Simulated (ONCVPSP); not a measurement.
# Cutoff test, holmium (Ho), ONCV

holmium (Ho), optimised norm-conserving Vanderbilt (ONCV), made with ONCVPSP 4.0.1 (PBE, scalar-relativistic). Core [Kr] 4d10 5s2, reference 4f11 5p6 6s1.75 6p0.25. Waves: 6s: rc 3.75 bohr, ncon 5, nbas 9, qcut 1.7 1/bohr, 2 projectors, debl 0.5 Ha; 5p+6p: rc 2.40 bohr, ncon 3, nbas 7, qcut 5 1/bohr, 2 projectors; d scattering state at 0.35 Ha: rc 3.45 bohr, ncon 3, nbas 6, qcut 2.6 1/bohr, 2 projectors, debl 2.2 Ha; 4f: rc 1.00 bohr, ncon 3, nbas 8, qcut 16.8 1/bohr, 3 projectors, debl 1.4 Ha. Local part: polynomial inside 0.65 bohr (lpopt 5, dvloc0 -1 Ha). Core correction: Teter function, fcfact 1.5, rcfact 1.35.

In the d channel the program set the typed energies aside and used -0.048, 2.152 Ha.

For each optimised wave give the share of its norm inside rc, the residual kinetic energy above qcut (Ha) and the cutoffs (Ha) for errors of 10, 1, 0.1 and 0.01 mHa per electron.

```json
{"wave": "6s", "norm inside rc": "0.477", "residual KE": "2.1e-03", "10 mHa": "0.8", "1 mHa": "2.0", "0.1 mHa": "12.8", "0.01 mHa": "15.7"}
{"wave": "s projector 2", "norm inside rc": "0.304", "residual KE": "2.2e-02", "10 mHa": "1.6", "1 mHa": "3.8", "0.1 mHa": "9.9", "0.01 mHa": "15.1"}
{"wave": "5p", "norm inside rc": "0.930", "residual KE": "3.9e-07", "10 mHa": "6.1", "1 mHa": "8.1", "0.1 mHa": "9.6", "0.01 mHa": "10.9"}
{"wave": "6p", "norm inside rc": "0.026", "residual KE": "9.5e-08", "10 mHa": "3.6", "1 mHa": "5.8", "0.1 mHa": "7.6", "0.01 mHa": "9.1"}
{"wave": "d projector 1", "norm inside rc": "0.590", "residual KE": "5.6e-03", "10 mHa": "3.1", "1 mHa": "8.8", "0.1 mHa": "15.9", "0.01 mHa": "33.3"}
{"wave": "d projector 2", "norm inside rc": "0.245", "residual KE": "5.9e-01", "10 mHa": "10.0", "1 mHa": "17.6", "0.1 mHa": "33.3", "0.01 mHa": "72.6"}
{"wave": "4f", "norm inside rc": "0.725", "residual KE": "6.5e-05", "10 mHa": "105.3", "1 mHa": "119.7", "0.1 mHa": "134.8", "0.01 mHa": "not reached"}
{"wave": "f projector 2", "norm inside rc": "0.067", "residual KE": "2.9e-06", "10 mHa": "93.5", "1 mHa": "111.5", "0.1 mHa": "124.9", "0.01 mHa": "135.4"}
{"wave": "f projector 3", "norm inside rc": "0.045", "residual KE": "6.4e-06", "10 mHa": "95.9", "1 mHa": "114.3", "0.1 mHa": "128.1", "0.01 mHa": "139.3"}
```

The occupied waves need 120 Ha and 135 Ha for 1 and 0.1 mHa. Note: ghosts flagged at negative energy: s at -969.3 eV, s at -199.8 eV, p at -283.2 eV, d at -95.8 eV; GHOST(+) flagged for s at 39.0 eV, d at 198.4 eV. A true bound ghost makes a file unfit for plane-wave use. Tests left out (the all-electron energies of this program are off by 10 to 40 meV for near-neutral 4f atoms).

Cost: the ONCVPSP run behind this needed 9.2 s (wall time) on one thread (processor not recorded).
